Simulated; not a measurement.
Values are calculated unless marked as measured or tabulated.
Species: the dubnium ion Db2+. Configuration: [Rn] 5f14 6d1 7s1 7p1 (not the ground configuration).

Level of theory: scalar-relativistic Kohn-Sham, r2SCAN, spin-polarised, spherical densities, finite nucleus; open shells are filled with parallel spins first (spin-orbit coupling, left out, can overturn this in heavy ions); meta-GGA in the generalised Kohn-Sham scheme; Fermi nuclear charge, rms radius 5.96 fm (estimated from 0.836 A^(1/3) + 0.57 fm) (a radial shooting solver on a logarithmic mesh with Libxc functionals).

Energy parts (hartree):
part                        energy
total                  -39452.0683
kinetic                 49660.8257
electron-nucleus      -102781.9883
Hartree                 14271.6919
exchange-correlation     -602.5976

Orbitals (lengths in bohr, moments of r in powers of bohr):
orbital,occ.,eigenvalue (hartree),<r^4>,<r>
1s up,1,-5946.650,9.321e-08,0.01105
1s down,1,-5946.649,9.321e-08,0.01105
2s up,1,-1175.798,0.00001185,0.04633
2s down,1,-1175.796,0.00001185,0.04633
2p up,3,-921.5709,0.00001277,0.04520
2p down,3,-921.5692,0.00001277,0.04520
3s up,1,-310.2937,0.0004174,0.1202
3s down,1,-310.2934,0.0004174,0.1202
3p up,3,-241.5492,0.0005657,0.1278
3p down,3,-241.5489,0.0005657,0.1278
3d up,5,-193.7693,0.0004489,0.1173
3d down,5,-193.7683,0.0004489,0.1173
4s up,1,-86.00200,0.007924,0.2571
4s down,1,-86.00024,0.007924,0.2571
4p up,3,-63.63617,0.01199,0.2832
4p down,3,-63.63456,0.01199,0.2832
4d up,5,-45.33795,0.01467,0.2925
4d down,5,-45.33601,0.01467,0.2925
4f up,7,-27.47262,0.01417,0.2806
4f down,7,-27.47084,0.01417,0.2806
5s up,1,-21.24784,0.1244,0.5173
5s down,1,-21.24375,0.1244,0.5173
5p up,3,-14.01665,0.2165,0.5905
5p down,3,-14.01348,0.2165,0.5905
5d up,5,-7.57752,0.3989,0.6752
5d down,5,-7.57408,0.3983,0.6751
5f up,7,-1.67089,1.726,0.8949
5f down,7,-1.66109,1.648,0.8900
6s up,1,-3.93068,2.720,1.112
6s down,1,-3.91840,2.686,1.110
6p up,3,-2.17379,7.174,1.398
6p down,3,-2.14621,6.722,1.383
6d up,1,-0.80466,43.19,2.110
6d down,0,-0.72420,37.24,2.032
7s up,1,-0.87042,97.13,2.725
7s down,0,-0.73519,97.53,2.705
7p up,1,-0.54624,256.7,3.477

The highest occupied level is 7p up at -14.864 eV. The configuration is held as typed, so some empty levels lie below it. The density falls to 0.001 e/bohr^3 at r = 4.56 bohr. The spin density at the nucleus is 846.0 e/bohr^3 (1s 2.7, 2s -0.4, 3s 2.9, 4s 2.8, 5s 4.0, 6s -28.1, 7s 862.1). Spin moment in Bohr magnetons: 3. Summed over all electrons, <r^2> = 67.25 bohr^2, which gives a Langevin (diamagnetic) susceptibility term of -53.3 x 10^-6 cm^3/mol. The electron density at the nucleus is 2.136e+07 e/bohr^3 (large components only).

Cost: the run behind this took 0.44 s on one thread (processor not recorded).
